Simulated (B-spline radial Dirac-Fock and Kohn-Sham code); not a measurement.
**Photoionisation of curium ions at Cu Kα (8047.8 eV)**

Method: independent-particle photoionisation in a Dirac-Hartree-Slater potential with a Latter tail, all multipoles, thresholds from Dirac-Fock ΔSCF. Computed with a radial atomic solver. Cross sections in kb; a dash marks an empty subshell or a threshold above the photon energy.

```
 ion     configuration  total  3p3/2  4p3/2  5p3/2  5d3/2     6s
  Cm  [Rn] 5f7 6d1 7s2  139.7   25.6   6.81   1.69   1.10  0.153
Cm²⁺          [Rn] 5f8  139.7   25.6   6.81   1.69   1.10  0.149
Cm³⁺          [Rn] 5f7  139.7   25.6   6.81   1.69   1.10  0.154
Cm⁵⁺          [Rn] 5f5  139.8   25.6   6.82   1.70   1.12  0.168
```
